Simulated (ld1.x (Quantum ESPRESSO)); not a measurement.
## PBE TM dataset for caesium, fully relativistic all-electron reference.

- Element: Cs
- Generator: ld1.x (Quantum ESPRESSO) 7.5
- Type: norm-conserving Troullier–Martins (Kleinman–Bylander form)
- Functional: PBE
- Relativity: fully relativistic
- Frozen core: [Kr] 4d10
- Valence charge: 9
- Reference configuration: 5s2 5p6 5d0 6s0.75 6p0 (charge +0.25)
- Partial waves: 5s (bound): rc 1.60 bohr; 5p (bound): rc 2.90 bohr; 5d (bound, empty): rc 4.20 bohr
- Local potential: the d channel
- Core correction: none

Open shells are filled in proportion to 2j + 1 (rel_dist='average').

Occupied shells without a wave of their own: 6s. They enter only through the test configuration that unscreens the potential.

All-electron outer shells of the reference configuration (PBE, scalar-relativistic, ld1.x):

| shell | level (eV) | outermost node (bohr) | outermost maximum (bohr) |
| --- | --- | --- | --- |
| 4p | -161.98 | 0.36 | 0.67 |
| 4d | -75.42 | 0.33 | 0.72 |
| 5s | -27.90 | 0.82 | 1.54 |
| 5p | -14.68 | 0.89 | 1.79 |
| 6s | -2.93 | 2.10 | 4.62 |
| 6p | -1.41 | 2.59 | 6.31 |
| 5d | -1.25 | 1.06 | 3.17 |

Q: Does this generation succeed?

A: No. ld1.x (Quantum ESPRESSO) 7.5 stopped with "run_pseudo: Errors in PS-KS equation": the pseudo-atom solver did not find the valence states with the expected number of nodes, which is the usual sign of a ghost state. Before that it printed "Warning: n=2, l=0 expected 1 nodes, found 2".

Cost: the run behind this lasted 0.67 s of wall time on one thread (processor not recorded).
